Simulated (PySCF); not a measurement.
Isomers of C7H14Si2.

All values: PBE0/pcSseg-1 (PySCF) at GFN2-xTB geometries, gas phase, one conformer each.

(1) Rank by the highest Hirshfeld charge on any atom, highest value first.
A. `[SiH3:1][CH2:2][C:3]1=[CH:4][SiH2:5][C@H:6]2[CH2:7][C@@H:8]1[CH2:9]2` with Si1–C2–C3–C4 -98°
B. `[CH3:1][C:2]#[C:3][CH2:4][C@H:5]1[CH2:6][CH2:7][SiH2:8][SiH2:9]1` with C3–C4–C5–C6 -61°, C4–C5–C6–C7 177°, C5–C6–C7–Si8 -53°, C6–C7–Si8–Si9 28°, C7–Si8–Si9–C5 -2°
C. `[CH2:1]=[CH:2][C@H:3]1[SiH2:4][CH:5]=[C:6]1[CH2:7][CH2:8][SiH3:9]` with C1–C2–C3–Si4 123°, C5–C6–C7–C8 107°, C6–C7–C8–Si9 -177°
D. `[CH:1]#[C:2][Si@@H:3]([SiH2:4][CH3:5])[C@@H:6]1[CH2:7][C@@H:8]1[CH3:9]` with C2–Si3–Si4–C5 10°, C2–Si3–C6–C7 -117°

(2) Rank by the highest IAO charge on any atom, lowest value first.
A. `[SiH3:1][CH2:2][C:3]1=[C:4]([CH:5]2[CH2:6][CH2:7]2)[SiH2:8][CH2:9]1` with Si1–C2–C3–C4 -90°, C3–C4–C5–C6 -148°
B. `[CH2:1]=[CH:2][C@H:3]1[SiH2:4][CH:5]=[C:6]1[CH2:7][CH2:8][SiH3:9]` with C1–C2–C3–Si4 123°, C5–C6–C7–C8 107°, C6–C7–C8–Si9 -177°
C. `[CH3:1][C:2]#[C:3][CH2:4][C@H:5]1[CH2:6][CH2:7][SiH2:8][SiH2:9]1` with C3–C4–C5–C6 -61°, C4–C5–C6–C7 177°, C5–C6–C7–Si8 -53°, C6–C7–Si8–Si9 28°, C7–Si8–Si9–C5 -2°
D. `[CH:1]#[C:2][Si@@H:3]([SiH2:4][CH3:5])[C@@H:6]1[CH2:7][C@@H:8]1[CH3:9]` with C2–Si3–Si4–C5 10°, C2–Si3–C6–C7 -117°
E. `[CH2:1]=[CH:2][C@@H:3]([CH3:4])[C:5]1=[CH:6][SiH2:7][CH2:8][SiH2:9]1` with C1–C2–C3–C4 124°, C2–C3–C5–C6 118°

(3) Rank by the lowest IAO charge on any atom, highest value first.
A. `[SiH3:1][CH2:2][C:3]1=[CH:4][SiH2:5][C@H:6]2[CH2:7][C@@H:8]1[CH2:9]2` with Si1–C2–C3–C4 -98°
B. `[CH3:1][CH2:2][CH2:3][C:4]1=[CH:5][SiH2:6][CH:7]=[CH:8][SiH2:9]1` with C1–C2–C3–C4 62°, C2–C3–C4–C5 -115°, C4–C5–Si6–C7 19°, C5–Si6–C7–C8 -19°, C7–C8–Si9–C4 21°, C3–C4–Si9–C8 160°
C. `[CH2:1]=[CH:2][C@@H:3]([CH3:4])[C:5]1=[CH:6][SiH2:7][CH2:8][SiH2:9]1` with C1–C2–C3–C4 124°, C2–C3–C5–C6 118°
D. `[CH:1]#[C:2][Si@@H:3]([SiH2:4][CH3:5])[C@@H:6]1[CH2:7][C@@H:8]1[CH3:9]` with C2–Si3–Si4–C5 10°, C2–Si3–C6–C7 -117°

## Answers

(1) C (+0.339 e), A (+0.324 e), D (+0.289 e), B (+0.239 e).

(2) C (+0.433 e), D (+0.614 e), A (+0.720 e), B (+0.743 e), E (+0.760 e).

(3) B (-0.426 e), A (-0.530 e), D (-0.695 e), C (-0.831 e).

All values together:

```csv
SMILES,μ (D),HOMO (eV),LUMO (eV),lowest IAO charge (e),highest IAO charge (e),lowest Hirshfeld charge (e),highest Hirshfeld charge (e)
CC#CC[C@H]1CC[SiH2][SiH2]1,0.73,-7.14,0.14,-0.522 (C),+0.433 (Si),-0.157 (C),+0.239 (Si)
[SiH3]CC1=C[SiH2][C@H]2C[C@@H]1C2,1.06,-6.81,-0.22,-0.530 (C),+0.746 (Si),-0.169 (C),+0.324 (Si)
C=C[SiH2][C@@H](C)C1=C[SiH2]C1,0.54,-6.93,-0.45,-0.539 (C),+0.754 (Si),-0.167 (C),+0.338 (Si)
C#C[C@@]1(C)C[Si@H](CC)[SiH2]1,1.51,-6.90,-0.12,-0.525 (C),+0.610 (Si),-0.160 (C),+0.281 (Si)
[SiH3]CC1=C(C2CC2)[SiH2]C1,0.62,-6.35,0.19,-0.543 (C),+0.720 (Si),-0.169 (C),+0.329 (Si)
C#C[Si@@H]([SiH2]C)C1CCC1,0.27,-7.46,-0.27,-0.701 (C),+0.603 (Si),-0.211 (C),+0.283 (Si)
C=C[C@H]1[SiH2]C=C1CC[SiH3],0.29,-6.83,-0.28,-0.528 (C),+0.743 (Si),-0.160 (C),+0.339 (Si)
C#C[C@@H](C[SiH3])C[SiH2]C=C,0.61,-7.68,-0.37,-0.524 (C),+0.752 (Si),-0.153 (C),+0.335 (Si)
C#C[Si@@H]([SiH2]C)[C@@H]1C[C@@H]1C,0.75,-7.60,-0.30,-0.695 (C),+0.614 (Si),-0.209 (C),+0.289 (Si)
C=C[C@@H](C)C1=C[SiH2]C[SiH2]1,0.30,-7.37,-0.56,-0.831 (C),+0.760 (Si),-0.250 (C),+0.333 (Si)
CCCC1=C[SiH2]C=C[SiH2]1,0.56,-7.55,-0.86,-0.426 (C),+0.743 (Si),-0.139 (C),+0.326 (Si)
```

Conformers: `[CH3:1][C:2]#[C:3][CH2:4][C@H:5]1[CH2:6][CH2:7][SiH2:8][SiH2:9]1` with C3–C4–C5–C6 -61°, C4–C5–C6–C7 177°, C5–C6–C7–Si8 -53°, C6–C7–Si8–Si9 28°, C7–Si8–Si9–C5 -2°; `[SiH3:1][CH2:2][C:3]1=[CH:4][SiH2:5][C@H:6]2[CH2:7][C@@H:8]1[CH2:9]2` with Si1–C2–C3–C4 -98°; `[CH2:1]=[CH:2][SiH2:3][C@@H:4]([CH3:5])[C:6]1=[CH:7][SiH2:8][CH2:9]1` with C1–C2–Si3–C4 -142°, C2–Si3–C4–C5 -176°, Si3–C4–C6–C7 99°; `[CH:1]#[C:2][C@@:3]1([CH3:4])[CH2:5][Si@H:6]([CH2:7][CH3:8])[SiH2:9]1` with C5–Si6–C7–C8 68°, C2–C3–C5–Si6 98°, C3–C5–Si6–C7 132°, C5–Si6–Si9–C3 -11°, C2–C3–Si9–Si6 -101°; `[SiH3:1][CH2:2][C:3]1=[C:4]([CH:5]2[CH2:6][CH2:7]2)[SiH2:8][CH2:9]1` with Si1–C2–C3–C4 -90°, C3–C4–C5–C6 -148°; `[CH:1]#[C:2][Si@@H:3]([SiH2:4][CH3:5])[CH:6]1[CH2:7][CH2:8][CH2:9]1` with C2–Si3–Si4–C5 -59°, C2–Si3–C6–C7 -64°, Si3–C6–C7–C8 132°, C6–C7–C8–C9 -11°, C7–C8–C9–C6 11°, Si3–C6–C9–C8 -131°; `[CH2:1]=[CH:2][C@H:3]1[SiH2:4][CH:5]=[C:6]1[CH2:7][CH2:8][SiH3:9]` with C1–C2–C3–Si4 123°, C5–C6–C7–C8 107°, C6–C7–C8–Si9 -177°; `[CH:1]#[C:2][C@@H:3]([CH2:4][SiH3:5])[CH2:6][SiH2:7][CH:8]=[CH2:9]` with C2–C3–C4–Si5 -63°, C2–C3–C6–Si7 66°, C3–C6–Si7–C8 59°, C6–Si7–C8–C9 -95°; `[CH:1]#[C:2][Si@@H:3]([SiH2:4][CH3:5])[C@@H:6]1[CH2:7][C@@H:8]1[CH3:9]` with C2–Si3–Si4–C5 10°, C2–Si3–C6–C7 -117°; `[CH2:1]=[CH:2][C@@H:3]([CH3:4])[C:5]1=[CH:6][SiH2:7][CH2:8][SiH2:9]1` with C1–C2–C3–C4 124°, C2–C3–C5–C6 118°; `[CH3:1][CH2:2][CH2:3][C:4]1=[CH:5][SiH2:6][CH:7]=[CH:8][SiH2:9]1` with C1–C2–C3–C4 62°, C2–C3–C4–C5 -115°, C4–C5–Si6–C7 19°, C5–Si6–C7–C8 -19°, C7–C8–Si9–C4 21°, C3–C4–Si9–C8 160°.

Time and hardware: 11 timed runs behind this (PBE0/pcSseg-1 NMR shielding; inputs of 23 atoms) took 39 s to 3.3 min of wall time each (median 96 s), on one thread of various Arm Neoverse and Intel Xeon processors (where recorded). Some hosts were shared with other jobs, which can slow a run.
